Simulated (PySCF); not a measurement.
This PySCF input asks for the NMR shieldings of SMILES c1cccc(OC[SiH3])c1S, C7H10OSSi; the geometry comes from GFN2-xTB.

```python
import basis_set_exchange as bse
import numpy as np
from pyscf import gto, dft
from pyscf.prop import nmr

atoms = """
Si   -3.163813    0.709521    1.340459
C    -1.539534   -0.268598    1.110390
O    -0.860701    0.437333    0.085941
C     0.362870   -0.000952   -0.337574
C     1.020223   -1.113253    0.166177
C     2.261893   -1.482194   -0.327611
C     2.863878   -0.744995   -1.329025
C     2.219309    0.367495   -1.840704
C     0.978696    0.743140   -1.355076
S     0.190382    2.171302   -2.037867
H    -3.941428    0.050894    2.389590
H    -2.806483    2.075689    1.716348
H    -3.870955    0.696913    0.061708
H    -0.932644   -0.290512    2.022372
H    -1.716758   -1.305883    0.804781
H     0.567498   -1.701818    0.948938
H     2.754106   -2.351545    0.081232
H     3.830382   -1.030522   -1.714036
H     2.670787    0.957165   -2.623893
H    -0.892858    2.091497   -1.273672
"""
names = dict.fromkeys(["Si", "C", "O", "S", "H"], "pcSseg-1")
basis = {el: gto.basis.parse(bse.get_basis(n, elements=[el], fmt="nwchem")) for el, n in names.items()}
mol = gto.M(atom=atoms, basis=basis, charge=0, verbose=0)
mf = dft.RKS(mol, xc="PBE0")
mf.grids.level = 2
mf.grids.alignment = dft.numint.BLKSIZE   # the property module wants whole blocks of grid points
mf.conv_tol = 1e-9
mf.kernel()

calc = nmr.RKS(mf)   # GIAO
C = mf.mo_coeff
Co = C[:, mf.mo_occ > 0]
resp = mf.gen_response(singlet=True, hermi=2)
def vind(x):   # induced exchange potential for any number of trial vectors
    d = np.einsum("pi,xij,qj->xpq", C, 2 * x.reshape(-1, C.shape[1], Co.shape[1]), Co, optimize=True)
    return np.einsum("xpq,pi,qj->xij", resp(d - d.transpose(0, 2, 1)), C, Co, optimize=True).ravel()
mo1, _ = nmr.rhf.solve_mo1(calc, with_cphf=vind)
sigma = calc.kernel(mo1)
for i, s in enumerate(sigma):   # ppm
    print("%2d %-2s %9.2f" % (i, mol.atom_pure_symbol(i), np.trace(s) / 3))
```

Q: What does it print?

A: 
```
 0 Si    422.18
 1 C     131.56
 2 O     229.96
 3 C      27.41
 4 C      74.62
 5 C      57.81
 6 C      60.68
 7 C      54.75
 8 C      55.27
 9 S     582.59
10 H      27.67
11 H      27.47
12 H      27.48
13 H      27.85
14 H      27.85
15 H      24.90
16 H      24.48
17 H      24.55
18 H      24.20
19 H      26.57
```

These numbers come from an equivalent density-fitted implementation of the same equations, which agrees with the script to about 0.01 ppm for H and up to a few tenths of a ppm for heavy atoms, so last digits may differ.

Q: Turn these shieldings into chemical shifts. Chemical shifts δ = σref − σ; ²⁹Si (349.16 ppm) and ¹³C (186.93 ppm) and ¹H (31.72 ppm) vs TMS; ¹⁷O (336.08 ppm) vs H2O; ³³S (503.73 ppm) vs CS2, all at this level.

A: Averaging equivalent atoms: Si 0: -73.0; C 3: 159.5; C 7: 132.2; C 8: 131.7; C 5: 129.1; C 6: 126.2; C 4: 112.3; C 1: 55.4; O 2: 106.1; S 9: -79; H 18: 7.51; H 16: 7.24; H 17: 7.17; H 15: 6.82; H 19: 5.15; H 10/11/12: 4.18; H 13/14: 3.87 ppm. Experimental scales use liquid or dissolved standards, which lie at an offset from isolated H2O (liquid H2O: subtract about 36 ppm).

Size and cost of the density-fitted run: 234 basis functions, 94 s wall time on 1 thread of an Arm Neoverse N1, shared host; peak memory 1.1 GiB.
